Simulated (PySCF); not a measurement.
# Orbital energies, ionisation energy and electron affinity

Species: Cu(NCMe)I, C2H3CuIN (singlet state).
Structure used (PBE0-D3(BJ)/def2-SVP), in Å, numbered top down from 1:
```xyz
8
C2H3CuIN angstrom
Cu     0.032   -0.022   -2.693
N      0.029   -0.017   -0.830
C      0.022   -0.012    0.325
C      0.010   -0.005    1.771
H      0.261    0.999    2.142
H      0.746   -0.725    2.155
H     -0.989   -0.282    2.138
I      0.028   -0.021   -5.092
```

Level: B3LYP/def2-SVPD (PySCF). Frontier orbitals with their largest atomic shares (Löwdin; up to four atoms above 4 %):

| orbital | ε (eV) | main atoms |
| --- | --- | --- |
| HOMO−3 | -7.55 | Cu1 100 % |
| HOMO−2 | -6.70 | Cu1 53 %, I8 44 % |
| HOMO−1 | -5.80 | ? |
| HOMO | -5.80 | ? |
| LUMO | -1.32 | N2 33 %, C3 32 %, C4 11 %, Cu1 10 % |
| LUMO+1 | -1.32 | N2 33 %, C3 32 %, C4 11 %, Cu1 10 % |
| LUMO+2 | -0.85 | C4 30 %, Cu1 19 %, C3 19 %, H6 9 % |

Question: What vertical ionisation energy does ΔSCF give, and how far is −ε(HOMO) from it?

Answer: ΔSCF: 8.09 eV (780 kJ/mol; threshold wavelength 153 nm); ⟨S²⟩ of the doublet left behind is 0.753, against 0.75 for a pure doublet. −ε(HOMO) is 5.80 eV, 2.29 eV below it. For the exact functional −ε(HOMO) would equal the first vertical ionisation energy; B3LYP (global hybrid, 20 % exact exchange) falls short of its own ΔSCF value by 28 %. Holes in the HOMO−1 and HOMO−2 were tried too where these lie within 1.2 eV of the HOMO; the lowest converged state counts.

Question: On which atoms does the HOMO lie?

Answer: HOMO: I8 87 %, Cu1 12 %; HOMO−1: I8 87 %, Cu1 12 %. These 2 orbitals lie within 0.02 eV of one another; within a degenerate set any mixture serves as well, and the shares of a single orbital can change with the mixture. The HOMO−2 lies 0.90 eV lower.

Question: And the vertical electron affinity, the fundamental gap, Mulliken's electronegativity and the hardness (with the factor ½)?

Answer: EA = -0.64 eV by ΔSCF (−ε(LUMO) = 1.32 eV); a negative value means that the added electron isn't bound at this geometry and level, and the number then depends on the basis. IE − EA = 8.73 eV against an orbital gap of 4.48 eV; (IE + EA)/2 = 3.73 eV; (IE − EA)/2 = 4.37 eV.

Question: With α = 100.8 au, estimate the like-pair dispersion coefficient by London's formula C6 = (3/4)α²I.

Answer: I = 0.2971 Eh, so C6 ≈ 2260 au, a rough estimate.

Question: How many of the 15 lowest singlet excitations (vertical TDDFT, same level) lie below the ionisation energy?

Answer: All 15; they run from 3.75 to 5.22 eV.

Question: What kinetic energy would electrons from this vertical process carry with Lyman-α light (10.199 eV)?

Answer: 10.20 − 8.09 = 2.11 eV.

Question: The lowest singlet excitation (vertical TDDFT, same level) lies at 3.75 eV. How far is it below IE − EA?

Answer: IE − EA = 8.73 eV, so by 4.98 eV.

Isolated species at its PBE0-D3(BJ)/def2-SVP geometry, gas phase. Atoms past krypton carry effective core potentials; spin–orbit coupling is left out.

These values come from a run that also computed excited states and ΔSCF ions. Time: 72 s wall (grids of density and orbitals included); peak memory 0.78 GiB. Hardware: one thread of an Arm Neoverse V2, shared host with 32 logical CPUs at a one-minute load of 32.
